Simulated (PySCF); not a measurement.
This PySCF input asks for the NMR shieldings of SMILES F[SiH](F)[C@@H]1C[CH2][GeH2][CH2]1, C$_{4}$H$_{10}$F$_{2}$GeSi; the geometry comes from GFN2-xTB.

```python
import basis_set_exchange as bse
import numpy as np
from pyscf import gto, dft
from pyscf.prop import nmr

atoms = """
F     3.286751   -0.831632   -0.624490
Si    2.426540    0.045423    0.403489
F     2.933741   -0.507000    1.818410
C     0.586727   -0.327043    0.194470
C     0.045089    0.045336   -1.192781
C    -1.435123   -0.332289   -1.265005
Ge   -2.121342    0.176900    0.524226
C    -0.283713    0.373360    1.248427
H     2.863825    1.416179    0.283972
H     0.439479   -1.409896    0.311888
H     0.617567   -0.454749   -1.976491
H     0.151361    1.123753   -1.336398
H    -1.538948   -1.407674   -1.416474
H    -1.929051    0.164313   -2.097653
H    -2.958963   -0.883739    1.187351
H    -2.935634    1.443528    0.555336
H    -0.024872    1.431212    1.315043
H    -0.132193   -0.059663    2.235028
"""
names = dict.fromkeys(["F", "Si", "C", "Ge", "H"], "pcSseg-1")
basis = {el: gto.basis.parse(bse.get_basis(n, elements=[el], fmt="nwchem")) for el, n in names.items()}
mol = gto.M(atom=atoms, basis=basis, charge=0, verbose=0)
mf = dft.RKS(mol, xc="PBE0")
mf.grids.level = 2
mf.grids.alignment = dft.numint.BLKSIZE   # the property module wants whole blocks of grid points
mf.conv_tol = 1e-9
mf.kernel()

calc = nmr.RKS(mf)   # GIAO
C = mf.mo_coeff
Co = C[:, mf.mo_occ > 0]
resp = mf.gen_response(singlet=True, hermi=2)
def vind(x):   # induced exchange potential for any number of trial vectors
    d = np.einsum("pi,xij,qj->xpq", C, 2 * x.reshape(-1, C.shape[1], Co.shape[1]), Co, optimize=True)
    return np.einsum("xpq,pi,qj->xij", resp(d - d.transpose(0, 2, 1)), C, Co, optimize=True).ravel()
mo1, _ = nmr.rhf.solve_mo1(calc, with_cphf=vind)
sigma = calc.kernel(mo1)
for i, s in enumerate(sigma):   # ppm
    w = np.linalg.eigvalsh((s + s.T) / 2)
    print("%2d %-2s iso %8.1f  s11 %8.1f  s22 %8.1f  s33 %8.1f" % (i, mol.atom_pure_symbol(i), w.mean(), *w))
```

Q: Give the expected output.

A: 
```
 0 F  iso    326.8  s11    258.1  s22    353.5  s33    368.7
 1 Si iso    353.8  s11    322.8  s22    329.1  s33    409.4
 2 F  iso    331.1  s11    258.9  s22    362.0  s33    372.4
 3 C  iso    153.7  s11    136.1  s22    151.1  s33    174.0
 4 C  iso    156.0  s11    135.7  s22    159.3  s33    172.9
 5 C  iso    174.0  s11    158.3  s22    167.9  s33    195.9
 6 Ge iso   1457.7  s11   1333.6  s22   1455.3  s33   1584.2
 7 C  iso    176.9  s11    159.6  s22    174.6  s33    196.3
 8 H  iso     26.9  s11     23.3  s22     24.4  s33     32.9
 9 H  iso     30.9  s11     27.3  s22     28.8  s33     36.7
10 H  iso     29.5  s11     22.5  s22     29.0  s33     37.0
11 H  iso     31.0  s11     25.7  s22     29.4  s33     37.7
12 H  iso     30.9  s11     25.1  s22     27.9  s33     39.6
13 H  iso     30.3  s11     24.6  s22     27.3  s33     39.0
14 H  iso     27.6  s11     21.1  s22     21.4  s33     40.2
15 H  iso     27.6  s11     21.0  s22     21.5  s33     40.2
16 H  iso     31.2  s11     24.9  s22     29.6  s33     39.1
17 H  iso     30.4  s11     23.9  s22     28.7  s33     38.5
```

These numbers come from an equivalent density-fitted implementation of the same equations, which agrees with the script to about 0.01 ppm for H and up to a few tenths of a ppm for heavy atoms, so last digits may differ.

Relativistic effects, spin–orbit coupling among them, are left out; they matter for Ge and for the light atoms bonded to it.

Size and cost of the density-fitted run: 217 basis functions, 81 s wall time on 1 thread of an Arm Neoverse N1, shared host; peak memory 1.1 GiB.
